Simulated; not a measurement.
Ar I, configuration [Ar].

Calculated with a radial shooting solver on a logarithmic mesh with Libxc functionals: non-relativistic Kohn-Sham, PBE, spin-polarised, spherical densities, point nucleus.

Energy parts (hartree):
total: -527.34613
kinetic: 526.73325
electron-nucleus: -1255.05461
Hartree: 231.66108
exchange-correlation: -30.68585

Orbitals (lengths in bohr, moments of r in powers of bohr; r(max) is where P^2 peaks):
| orbital | occ. | eigenvalue (hartree) | <1/r> | <r^4> | r(max) |
|---|---|---|---|---|---|
| 1s | 2 | -114.1646 | 17.55 | 0.0002562 | 0.05653 |
| 2s | 2 | -10.83097 | 3.524 | 0.07574 | 0.3406 |
| 2p | 6 | -8.44373 | 3.443 | 0.06624 | 0.2817 |
| 3s | 2 | -0.88422 | 0.9822 | 9.242 | 1.181 |
| 3p | 6 | -0.37801 | 0.8272 | 22.21 | 1.293 |

The highest occupied level is 3p at -10.286 eV. The electron density at the nucleus is 3846 e/bohr^3. Virial ratio -V/T = 2.00116. The density falls to 0.001 e/bohr^3 at r = 3.75 bohr.

Time and hardware: the calculation behind this needed 0.22 s of wall time on one thread (processor not recorded).
